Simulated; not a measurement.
Calculated with an electronic-structure code (gas phase, PBE0-D4/def2-TZVP geometries, no zero-point term in ΔE). CCSD(T)/CBS is the MP2 limit (def2-TZVPP, def2-QZVPP) plus CCSD(T) − MP2 in def2-TZVPP, frozen cores. DFT in def2-TZVPP. Elements past krypton have def2 core potentials. For Sn, Y outer-core shells are correlated without core-valence functions, which leaves a few kJ/mol of doubt a bond. One conformer a species, not always the lowest.

`[CH3][Y]([NH2])[F]` + `C[O][Sn][OH]` → `[NH2][Y]([OH])[F]` + `C[O][Sn][CH3]`  (redistribution)

| species | RPA@PBE/def2-TZVPP energy (Eh) |
| --- | --- |
| `[CH3][Y]([NH2])[F]` | -234.13670 |
| `C[O][Sn][OH]` | -404.79070 |
| `[NH2][Y]([OH])[F]` | -270.10563 |
| `C[O][Sn][CH3]` | -368.85813 |

Work out ΔE.

ΔE = (-270.10563) + (-368.85813) − (-234.13670) − (-404.79070) = -0.03636 Eh = -22.8 kcal/mol. CCSD(T)/CBS gives -22.8 kcal/mol.

Largest T1 diagnostic among the species: 0.017.

From r2SCAN to r2SCAN0 (25 % exact exchange), in def2-TZVPP and without D4, ΔE moves by −0.9 kcal/mol. Leaving LDA and LC-ωPBE aside and taking each functional with its dispersion term where it has one, the values, not all of them listed here, spread over 2.8 kcal/mol, from BHLYP-D4 to B97M-V. LDA lies −1.4 kcal/mol from PBE without D4. At CCSD(T), def2-SVP lies −6.6 kcal/mol from the extrapolated value and def2-TZVPP −0.6 kcal/mol.

Wall-clock times of runs on species here (7 to 10 atoms): LC-wPBE/def2-TZVPP single point (4 runs), 2.3 to 4.3 s each on 2 to 4 threads; PBE0-D4/def2-TZVP vibrational analysis (4 runs), 45 s to 2.1 min each on 2 to 4 threads, plus one NVIDIA H100 GPU for one of the runs. They ran on AMD EPYC 7R13 or Arm Neoverse V1 (where recorded). Some hosts and some GPUs were shared, so the times are rough. The program was a development build.
